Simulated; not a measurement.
Reactions of `C=C=C[SeH]`.

Isolated molecules relaxed with PBE0-D4/def2-TZVP; ΔE leaves out vibrations. CBS: MP2 limit from def2 TZ/QZ plus the TZ coupled-cluster correction, frozen cores. This one scheme is used for every species. Functionals use def2-TZVPP. B3LYP here is the variant with VWN-RPA as its local correlation; programs differ in this. For Ge, Se outer-core shells are correlated without core-valence functions, which leaves a few kJ/mol of doubt a bond. Scalar relativity is left out up to krypton. Each species was taken in one conformer, which may not be the lowest.

```csv
reaction,HF/CBS(def2) (kJ/mol),B3LYP-D4 (kJ/mol),CCSD/CBS(def2) (kJ/mol),MP2/CBS(def2) (kJ/mol)
`C=C=C[SeH]` + `C[O][GeH2][CH3]` → `C[O][GeH]([CH3])[SeH]` + `C=C=C`,-114,-114,-116,-117
`C=C=C[SeH]` + CH₄ → `C[SeH]` + `C=C=C`,2,14,8,16
`C=C=C[SeH]` + H₂S → `C=C=CS` + H₂Se,5,3,5,6
`C=C=C[SeH]` + `OP[SiH3]` → `OP[SiH2][SeH]` + `C=C=C`,-109,-105,-112,-112
`C=C=C[SeH]` + `BOCO` → `OCOB[SeH]` + `C=C=C`,-101,-102,-108,-107
`C=C=C[SeH]` + `C[O][GeH2][Cl]` → `C[O][GeH]([Cl])[SeH]` + `C=C=C`,-116,-121,-121,-122
`C=C=C[SeH]` + NH₃ → `C=C=CN` + H₂Se,11,17,20,29
```

(1) Give the CCSD(T)/CBS values in the same order. (Best estimate.)

Largest T1 diagnostic: 0.013, for `OP[SiH3]`.

Answers

(1) Computed: -116, 11, 4, -110, -108, -121, 22 kJ/mol.

Wall-clock times of runs on species here: PBE0-D4/def2-TZVP vibrational analysis (14 runs), 1.7 s to 2.4 min each. They ran on 2 to 4 threads of various AMD EPYC, Arm Neoverse and Intel Xeon processors (where recorded). Some shared hosts; development build.
